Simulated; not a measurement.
At LXIX, 17 electrons, occupied as [Ne] 3s2 3p5.

Calculated with a radial shooting solver on a logarithmic mesh with Libxc functionals: Dirac Kohn-Sham, PBE, spin-unpolarised, spherical densities, finite nucleus; open shells are shared between the two j in proportion to 2j + 1; Fermi nuclear charge, rms radius 5.5391 fm.

Energy parts (hartree):
total: -17466.6014
kinetic: 21385.6582
electron-nucleus: -40312.9751
Hartree: 1669.6052
exchange-correlation: -208.8897

Orbitals (lengths in bohr, moments of r in powers of bohr):
orbital     occ.  eigenvalue (hartree)      <r>  <1/r>      <r^2>
1s1/2          2             -3726.512  0.01529  107.2  0.0003252
2s1/2          2             -840.6986  0.06302  26.93   0.004762
2p1/2          2             -818.8280  0.05148  26.83   0.003324
2p3/2          4             -721.5580  0.06051  21.00   0.004446
3s1/2          2             -332.4864   0.1549  10.61    0.02751
3p1/2    1.66667             -324.2119   0.1448  10.52    0.02447
3p3/2    3.33333             -298.4801   0.1585  8.931    0.02912

The highest occupied level is 3p3/2 at -8122.1 eV. The density falls to 0.001 e/bohr^3 at r = 0.50 bohr. Summed over all electrons, <r^2> = 0.2275 bohr^2, which gives a Langevin (diamagnetic) susceptibility term of -0.18 x 10^-6 cm^3/mol. The electron density at the nucleus is 3.492e+06 e/bohr^3.

Timing: the run behind this took 0.07 s of wall time on one thread (processor not recorded).
